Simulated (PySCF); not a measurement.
## An excited-state table with gaps

Compound: Ga(THF)2H3, C8H19GaO2.
SMILES: `[H][Ga]([H])([H])(<-[O]1CCCC1)<-[O]1CCCC1`

Computed with TDDFT B3LYP/def2-SVPD, vertical, gas phase, core orbitals frozen in the response (PySCF). The structure is a single PBE0-D3(BJ)/def2-SVP conformer in the gas phase; no vibrational or solvent corrections. Relativistic effects, spin–orbit coupling among them, are left out although an element past zinc is present.

Lowest singlets, with some entries withheld (?).

```tsv
state	E (eV)	f	main configurations (H = HOMO, L = LUMO)
S1	6.27	?	H→L (98%)
S2	6.46	?	H-1→L (92%)
S3	6.56	?	H→L+1 (88%)
S4	6.76	?	H-1→L+1 (94%)
S5	7.03	?	H-2→L (91%)
S6	7.08	?	H→L+2 (74%), H-2→L+1 (12%)
S7	7.19	?	H→L+3 (76%)
S8	7.22	?	H-2→L+1 (50%), H-3→L (23%), H→L+2 (21%)
S9	7.27	?	H→L+4 (53%), H-1→L+2 (26%), H→L+7 (15%)
S10	7.34	?	H-1→L+2 (66%), H→L+7 (16%), H→L+4 (14%)
S11	7.39	?	H→L+5 (91%)
S12	7.41	?	H→L+7 (56%), H→L+4 (24%)
S13	7.42	?	H→L+6 (88%)
S14	7.47	?	H-1→L+3 (84%)
S15	7.49	?	H-1→L+4 (66%), H-1→L+7 (14%), H→L+3 (8%)
```

(1) Supply the missing values.

(2) Where do the lowest triplets lie (Tamm–Dancoff)?

(3) Which level carries the most intensity, and what share of the listed sum of f?

(4) How far apart are S4 and S9, in eV and cm⁻¹?

Answers

(1) 
- S1: f = 0.048
- S2: f = 0.058
- S3: f = 0.0046
- S4: f = 0.0002
- S5: f = 0.0017
- S6: f = 0.012
- S7: f = 0.019
- S8: f = 0.015
- S9: f = 0.0005
- S10: f = 0.020
- S11: f = 0.0049
- S12: f = 0.0054
- S13: f = 0.016
- S14: f = 0.0006
- S15: f = 0.0092

(2) T1 6.11 eV, H→L (92%); T2 6.28 eV, H-1→L (90%); T3 6.41 eV, H→L+1 (82%), H→L+7 (12%); T4 6.60 eV, H-1→L+1 (80%), H-1→L+7 (13%). E(S1) − E(T1) = +0.16 eV.

(3) S2, with f = 0.058 of 0.215, 27%.

(4) 7.274 − 6.758 = 0.516 eV, or about 4160 cm⁻¹.


Run time: the TDDFT B3LYP/def2-SVPD run behind this (30 atoms in its input) took 95 s of wall time on 2 threads of AMD EPYC 9R45, with a peak memory of 3.2 GiB. The host was shared with other jobs, which can slow a run.
